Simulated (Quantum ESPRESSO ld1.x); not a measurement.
The numbers below are computed, except where a source is named.
Input (ld1.x (Quantum ESPRESSO 7.5)):

```
 &input
    zed=87.0,
    iswitch=1,
    rel=0,
    dft='SLA-VWN',
    config='[Kr] 4d10 4f14 5s2 5p2',
    prefix='ld1',
    max_out_wfc=37,
    file_charge='ld1.rho',
 /
```

Command: `OMP_NUM_THREADS=1 ld1.x < ld1.in > ld1.out`

It prints (banner and zero overlaps left out):

```
     Program LD1 v.7.5 starts

     --------------------------- All-electron run ----------------------------

     atomic number is 87.00
     dft =SLA-VWN   lsd =0 sic =0 latt =0  beta=0.20 tr2=1.0E-14
     Exchange-correlation= SLA-VWN
                           (   1   2   0   0   0   0   0)
     mesh =2009 r(mesh) =  99.29467 a.u. xmin = -7.00 dx = 0.00800
     1 Ry =  13.60569312 eV

     n l     nl                  e(Ry)          e(Ha)          e(eV)
     1 0     1S 1( 2.00)     -6608.4132     -3304.2066    -89912.0415
     2 0     2S 1( 2.00)     -1164.8043      -582.4022    -15847.9699
     2 1     2P 1( 6.00)     -1126.3054      -563.1527    -15324.1656
     3 0     3S 1( 2.00)      -316.2513      -158.1256     -4302.8175
     3 1     3P 1( 6.00)      -297.6131      -148.8066     -4049.2327
     4 0     4S 1( 2.00)      -104.9009       -52.4504     -1427.2491
     4 1     4P 1( 6.00)       -96.4699       -48.2349     -1312.5393
     3 2     3D 1(10.00)      -262.7455      -131.3728     -3574.8350
     4 2     4D 1(10.00)       -80.7964       -40.3982     -1099.2909
     4 3     4F 1(14.00)       -59.2510       -29.6255      -806.1504
     5 0     5S 1( 2.00)       -48.2205       -24.1102      -656.0730
     5 1     5P 1( 2.00)       -44.7422       -22.3711      -608.7486

     final scf error:  1.5E-16 reached in  19 iterations

     Etot =  -44528.835884 Ry,  -22264.417942 Ha, -605845.676159 eV

     Ekin =   44517.388332 Ry,   22258.694166 Ha,  605689.924284 eV
     Encl = -103119.723620 Ry,  -51559.861810 Ha,-1403015.314498 eV
     Eh   =   14807.889370 Ry,    7403.944685 Ha,  201471.598574 eV
     Exc  =    -734.389967 Ry,    -367.194983 Ha,   -9991.884518 eV

     normalization and overlap integrals

     s(1S/1S) =  1.000000  <r> =   0.0174  <r2> =    0.0004  r(max) =   0.0116
     s(2S/2S) =  1.000000  <r> =   0.0730  <r2> =    0.0062  r(max) =   0.0627
     s(2P/2P) =  1.000000  <r> =   0.0615  <r2> =    0.0046  r(max) =   0.0485
     s(3S/3S) =  1.000000  <r> =   0.1824  <r2> =    0.0379  r(max) =   0.1703
     s(3P/3P) =  1.000000  <r> =   0.1732  <r2> =    0.0346  r(max) =   0.1598
     s(4S/4S) =  1.000000  <r> =   0.3914  <r2> =    0.1722  r(max) =   0.3731
     s(4P/4P) =  1.000000  <r> =   0.3915  <r2> =    0.1735  r(max) =   0.3701
     s(3D/3D) =  1.000000  <r> =   0.1504  <r2> =    0.0263  r(max) =   0.1247
     s(4D/4D) =  1.000000  <r> =   0.3891  <r2> =    0.1737  r(max) =   0.3585
     s(4F/4F) =  1.000000  <r> =   0.3783  <r2> =    0.1667  r(max) =   0.3055
     s(5S/5S) =  1.000000  <r> =   0.7604  <r2> =    0.6425  r(max) =   0.7483
     s(5P/5P) =  1.000000  <r> =   0.7809  <r2> =    0.6795  r(max) =   0.7665

     ------------------------ End of All-electron run ------------------------
```

Run on one thread of a shared host, so times are rough (Intel(R) Xeon(R) Processor @ 2.60GHz): 0.34 s of CPU time, 1.3 s wall, 19 iterations on 2009 mesh points.
